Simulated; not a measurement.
Reactions of CH₃AlCl₂Se, SMILES `C[Se][Al]([Cl])[Cl]`.

Computed with an electronic-structure code on PBE0-D4/def2-TZVP structures; ΔE is electronic, products minus reactants. CCSD(T)/CBS is the MP2 limit (def2-TZVPP, def2-QZVPP) plus CCSD(T) − MP2 in def2-TZVPP, frozen cores. This one scheme is used for every species. DFT in def2-TZVPP. Elements past krypton have def2 core potentials. For Hf, In, Se outer-core shells are correlated without core-valence functions, which leaves a few kJ/mol of doubt a bond. Scalar relativity is left out up to krypton. One conformer a species, not always the lowest.

| reaction | CCSD(T)/CBS(def2) (kJ/mol) |
| --- | --- |
| `C[Se][Al]([Cl])[Cl]` + `C#N` → `N#[C][Al]([Cl])[Cl]` + `C[SeH]` | 61 |
| `C[Se][Al]([Cl])[Cl]` + CH₃SH → `C[S][Al]([Cl])[Cl]` + `C[SeH]` | 11 |
| `C[Se][Al]([Cl])[Cl]` + `[InH3]` → `C[Se][InH2]` + `[Cl][AlH][Cl]` | ? |
| `C[Se][Al]([Cl])[Cl]` + `O[SiH3]` → `[SiH3][O][Al]([Cl])[Cl]` + `C[SeH]` | ? |
| `C[Se][Al]([Cl])[Cl]` + `FC(F)(F)C1=CC(C(F)(F)F)=[O+][In-]([F])([F])[O]1` → `FC(F)(F)C1=CC(C(F)(F)F)=[O+][Al-]([Cl])([Cl])[O]1` + `C[Se][In]([F])[F]` | ? |
| `C[Se][Al]([Cl])[Cl]` + `C[O][Hf]([F])([Cl])[S]C` → `C[O][Hf]([F])([Cl])[Se]C` + `C[S][Al]([Cl])[Cl]` | 2 |
| `C[Se][Al]([Cl])[Cl]` + `CBBO` → `CBBOC` + `[Cl][Al]([Cl])[SeH]` | 41 |
| `C[Se][Al]([Cl])[Cl]` + `[Cl][Hf]([Cl])([Cl])[Cl]` → `[Cl][Al]([Cl])[Cl]` + `C[Se][Hf]([Cl])([Cl])[Cl]` | 21 |
| `C[Se][Al]([Cl])[Cl]` + `CC(=O)CC(C)=O` → `[Cl][Al]([Cl])[SeH]` + `CCC(=O)CC(C)=O` | -12 |
| `C[Se][Al]([Cl])[Cl]` + `CSC=N` → `C[S][Al]([Cl])[Cl]` + `C[Se]C=N` | 29 |

Task: Fill in the missing values. (An estimate is asked.)

Result: The calculation gave: `C[Se][Al]([Cl])[Cl]` + `[InH3]` → `C[Se][InH2]` + `[Cl][AlH][Cl]`: -6.6 kJ/mol; `C[Se][Al]([Cl])[Cl]` + `O[SiH3]` → `[SiH3][O][Al]([Cl])[Cl]` + `C[SeH]`: -38.2 kJ/mol; `C[Se][Al]([Cl])[Cl]` + `FC(F)(F)C1=CC(C(F)(F)F)=[O+][In-]([F])([F])[O]1` → `FC(F)(F)C1=CC(C(F)(F)F)=[O+][Al-]([Cl])([Cl])[O]1` + `C[Se][In]([F])[F]`: -123.4 kJ/mol.

Largest T1 diagnostic: 0.016, for `FC(F)(F)C1=CC(C(F)(F)F)=[O+][In-]([F])([F])[O]1`.

Wall times of runs on species here (3 to 18 atoms): PBE0-D4/def2-TZVPP single point (26 runs), 0.3 to 67 s each on 2 to 11 threads, plus one NVIDIA H100 GPU for 5 of the runs; CCSD(T)/def2-QZVPP single point (5 runs), 3.6 to 33 s each on 2 to 4 threads; PBE0-D4/def2-TZVP relaxation (26 runs), 1.3 s to 6.5 min each on 2 to 11 threads, plus one NVIDIA H100 GPU for 7 of the runs; PBE0-D4/def2-TZVP vibrational analysis (21 runs), 3.6 s to 7.5 min each on 2 to 8 threads, plus one NVIDIA H100 GPU for 2 of the runs. They ran on various AMD EPYC, Arm Neoverse and Intel Xeon processors (where recorded). Some hosts and some GPUs were shared, and the program was a development build.
